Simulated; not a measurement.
`BC=O` + `N=C(O)Cl` → `BOC(=N)Cl` + `C=O` at 500 K and 1 bar (ligand exchange at a B–C bond).

Calculated with an electronic-structure code (gas phase, PBE0-D4/def2-TZVP geometries, no zero-point term in ΔE). CCSD(T)/CBS is the MP2 limit (def2-TZVPP, def2-QZVPP) plus CCSD(T) − MP2 in def2-TZVPP, frozen cores. This one scheme is used for every species. Each species was taken in one conformer, which may not be the lowest.

| species | CCSD(T)/CBS energy (Eh) | H − E (kJ/mol) | S (J/(mol·K)) |
| --- | --- | --- | --- |
| `BC=O` | -139.76288 | 127.0 | 302.2 |
| `N=C(O)Cl` | -628.89533 | 125.8 | 318.6 |
| `BOC(=N)Cl` | -654.30551 | 163.7 | 366.7 |
| `C=O` | -114.39408 | 87.9 | 238.5 |

H − E and S are ideal-gas, rigid-rotor, harmonic terms from PBE0-D4/def2-TZVP, for one conformer and one mirror image of each species. 1 Eh = 2625.50 kJ/mol, R = 8.31446 J/(mol·K).

Question: By hand: ΔE, ΔH, ΔS and ΔG.

Answer: ΔE = (-654.30551) + (-114.39408) − (-139.76288) − (-628.89533) = -0.04138 Eh = -108.6 kJ/mol. Δ(H − E) = 163.7 + 87.9 − 127.0 − 125.8 = -1.2, so ΔH = -109.8 kJ/mol. ΔS = 366.7 + 238.5 − 302.2 − 318.6 = -15.6 J/(mol·K). ΔG = -109.8 − 500 × (-15.6)/1000 = -102.0 kJ/mol.

Question: By hand: the equilibrium constant, and the temperature at which ΔG would vanish if ΔH and ΔS stayed fixed.

Answer: log₁₀ K = −ΔG/(RT ln 10) = 10.7. ΔG = 0 at ΔH/ΔS = 7038 K, far beyond where these terms or the molecules hold.

ΔH outweighs TΔS. A doubt of 5 kJ/mol in ΔE shifts log₁₀ K by 0.5 here. Other conformers and mirror images would add mixing entropy, several J/(mol·K) or more a flexible species. These are equilibria of isolated gas molecules and say nothing of rates. Largest T1 diagnostic: 0.021 (customary marks: 0.02 for closed shells, 0.045 for open ones).

Wall times of runs on species here (4 to 8 atoms): PBE0-D4/def2-TZVPP single point (4 runs), 0.35 to 6 s each; CCSD(T)/def2-QZVPP single point, 7 s; MP2/def2-QZVPP single point (3 runs), 5.5 to 36 s each; PBE0-D4/def2-TZVP relaxation (4 runs), 4.1 to 73 s each; CCSD(T)/def2-TZVPP single point (4 runs), 1 s to 3.1 min each; PBE0-D4/def2-TZVP vibrational analysis (4 runs), 4 s to 3.9 min each. They ran on 2 threads of Arm Neoverse N1 or Arm Neoverse V1 (where recorded). Some hosts were shared with other jobs. The program was a development build.
